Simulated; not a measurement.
Reaction (ligand exchange at a B–O bond): `BO` + `N=C(O)Cl` → `BOC(=N)Cl` + H₂O

Computed with an electronic-structure code on PBE0-D4/def2-TZVP structures; ΔE is electronic, products minus reactants. CBS: MP2 limit from def2 TZ/QZ plus the TZ coupled-cluster correction, frozen cores. This one scheme is used for every species. Functionals use def2-TZVPP. One conformer a species, not always the lowest.

Problem. Is it downhill or uphill in electronic energy at CCSD(T)/CBS, and by how much? (Best estimate.)

Solution. The calculation gave: Uphill: ΔE = +9.1 kcal/mol.

Problem. What do these levels give: BHLYP-D4, BLYP, LC-ωPBE, MP2/def2-SVP, HF/def2-QZVPP, CCSD/CBS(def2)? (Best estimate.)

Solution. Computed: BHLYP-D4 10.4, BLYP 12.3, LC-ωPBE 11.6, MP2/def2-SVP 14.0, HF/def2-QZVPP 10.8, CCSD/CBS(def2) 9.2 kcal/mol.

Largest T1 diagnostic among the species: 0.014.

The D4 term adds −1.2 kcal/mol with B3LYP and −0.7 kcal/mol with PBE0; it sums over pairs of atoms, weighted by their polarisabilities, and B3LYP, whose exchange is more repulsive, gets the larger term. From BLYP to BHLYP (50 % exact exchange), in def2-TZVPP and without D4, ΔE moves by −1.0 kcal/mol. At CCSD(T), def2-SVP lies +4.2 kcal/mol from the extrapolated value and def2-TZVPP +0.6 kcal/mol.

B3LYP here is the variant with VWN-RPA as its local correlation; programs differ in this.

Wall-clock times of runs on species here (3 to 8 atoms): CCSD(T)/def2-SVP single point (4 runs), 0.15 to 7.5 s each; PBE0-D4/def2-TZVP vibrational analysis (4 runs), 0.8 s to 3.9 min each. They ran on 2 threads of Arm Neoverse N1 or Arm Neoverse V1 (where recorded). Some hosts were shared with other jobs. The program was a development build.
